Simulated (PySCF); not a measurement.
**A series of derivatives of CC([SiH3])=C(C)Cl**

Parent skeleton `[CH3:1][C:2]([SiH3:3])=[C:4]([CH3:5])[Cl:6]`; one hydrogen on atom 5 is replaced by X. Hydrogens on one atom are averaged.

PySCF 2.14 calculation with GIAO PBE0/pcSseg-1 shieldings and geometry from GFN2-xTB; one conformer, averaged over atoms made equivalent by symmetry, fast rotation or ring inversion, non-relativistic Hamiltonian, gas phase.

Scale: $^{13}$C (σref 186.93), $^{29}$Si (σref 349.16), $^{1}$H (σref 31.72) vs TMS; HCl for $^{35}$Cl (σref 949.78) (reference shieldings calculated alike).

Parent (X = H): C1 20.6, C2 132.4, Si3 -71.3, C4 154.7, C5 24.5, Cl6 305.3, H(C1) 2.04, H(Si3) 4.25, H(C5) 2.18 ppm. Effects are Δδ = δ(X) − δ(H), positive for deshielding.

(1) Order these by the shift of Si3, most shielded first.
A. X = CHCl2
B. X = CF3
C. X = CHF2
D. X = iPr

(2) Order these by the shift of C5, most shielded first.
A. X = CHF2
B. X = CHCl2
C. X = C2H5
D. X = CH2OH
E. X = ethynyl

(3) Order these by the shift of Cl6, most shielded first.
A. X = CF3
B. X = ethynyl
C. X = CH2OH
D. X = iPr
E. X = C2H5
F. X = CHCl2

## Answers

(1) D (-6.9 ppm), B (-4.0 ppm), C (-1.7 ppm), A (+2.0 ppm).

(2) E (+9.1 ppm), D (+19.5 ppm), C (+23.6 ppm), A (+26.3 ppm), B (+28.5 ppm).

(3) E (-49.9 ppm), B (-32.2 ppm), F (-26.9 ppm), D (-15.8 ppm), C (-11.8 ppm), A (+15.7 ppm).

Timing: 8 timed runs behind this (PBE0/pcSseg-1 NMR shielding; inputs of 15 to 24 atoms) needed 23 s to 2.2 min of wall time each (median 64 s), on one thread of Arm Neoverse N1 or Arm Neoverse V2. The hosts were shared with other jobs.
